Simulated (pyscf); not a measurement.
Optimised with ωB97X-D3(BJ)/def2-SVP in PySCF.

Question: How much does it cost (ΔH, 298 K, ωB97M-D3(BJ)/def2-TZVP) to split F–C:–O–Si(F)(F)–F (SMILES F[C]O[Si](F)(F)F) [singlet] at its O–Si bond into O=C•–F + F–Si•(F)–F?

Answer: O–Si to O=C•–F + F–Si•(F)–F: 296.9 kJ/mol. The 7 functionals that were run give +232.7 (PBE) to +296.9 kJ/mol (ωB97M-D3(BJ)). The radicals are drawn with the spin at the cut bond; how far it spreads was not checked. Other isomers of F–C:–O–Si(F)(F)–F [singlet] were not searched in full and may lie lower.
